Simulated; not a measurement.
Md33+, configuration [Xe] 4f14 (the NIST ground configuration).

All-electron calculation, scalar-relativistic Kohn-Sham, BLYP, spin-polarised, spherical densities, finite nucleus; Fermi nuclear charge, rms radius 5.89 fm (estimated from 0.836 A^(1/3) + 0.57 fm). Program: a radial shooting solver on a logarithmic mesh with Libxc functionals.

Energy parts (hartree):
part                       energy
total                 -35126.5039
kinetic                43269.1097
electron-nucleus      -88073.8109
Hartree                10198.5022
exchange-correlation    -520.3049

Orbitals (lengths in bohr, moments of r in powers of bohr; <r^-3> diverges for s and p1/2):
orbital,occ.,eigenvalue (hartree),<r^-3>
1s,2,-5411.282,-
2s,2,-1080.409,-
2p,6,-871.9620,71490
3s,2,-307.9386,-
3p,6,-251.2192,18060
3d,10,-209.0660,1825
4s,2,-108.4618,-
4p,6,-89.82641,5083
4d,10,-73.65032,481.2
4f,14,-57.55773,113.2
5s,2,-50.06298,-
5p,6,-43.30171,1641

The highest occupied level is 5p at -1178.3 eV. The electron density at the nucleus is 1.497e+07 e/bohr^3 (large components only). For comparison, the ionisation energy in NIST's Atomic Spectra Database is 1160 eV (theoretical). In exact Kohn-Sham theory the highest level is minus the ionisation energy, but local and semilocal functionals leave it too shallow, through self-interaction and a potential that decays too fast; potentials with the right tail come closer. The density falls to 0.001 e/bohr^3 at r = 1.33 bohr. Summed over all electrons, <r^2> = 6.407 bohr^2, which gives a Langevin (diamagnetic) susceptibility term of -5.07 x 10^-6 cm^3/mol.

Beside tabulated values, note that scalar-relativistic runs lack spin-orbit coupling.

The run behind this needed 0.26 s on one thread (processor not recorded).
